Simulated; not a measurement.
Isoelectronic series with 19 electrons, all held in the configuration [Ar] 4s1, which need not be the ground one along the series. Method: Dirac Kohn-Sham, PBE, spin-unpolarised, spherical densities, finite nucleus; Fermi nuclear charge, rms radius of each element as measured or else 0.836 A^(1/3) + 0.57 fm; computed with a radial shooting solver on a logarithmic mesh with Libxc functionals. Total energies (hartree) and mean radii <r> (bohr):

ion    E (hartree)   4s1/2   3p3/2   3p1/2
K       -602.08908   5.007   1.438   1.429
Cr5+   -1043.24399   2.015  0.8793  0.8729
Cu10+  -1612.78274   1.369  0.6425  0.6362
Se15+  -2312.57205   1.047  0.5077  0.5012
Ru25+  -4114.08556  0.7139  0.3582  0.3506
In30+  -5223.10327  0.6152  0.3120  0.3039
Xe35+  -6477.09156  0.5396  0.2763  0.2674
Pr40+   -7881.7864  0.4797  0.2477  0.2382
Gd45+   -9443.9593  0.4309  0.2243  0.2140
Tm50+  -11171.8270  0.3902  0.2048  0.1938
W55+   -13075.0382  0.3558  0.1883  0.1764
Au60+  -15165.3956  0.3261  0.1741  0.1613
Po65+  -17456.9719  0.3002  0.1617  0.1481
Ac70+  -19967.2215  0.2773  0.1509  0.1362
Pu75+  -22716.9682  0.2568  0.1413  0.1256
Es80+  -25735.3465  0.2384  0.1327  0.1158

Run times: 16 timed runs behind this took 0.06 to 0.07 s of wall time each (median 0.06 s), on one thread (processor not recorded).
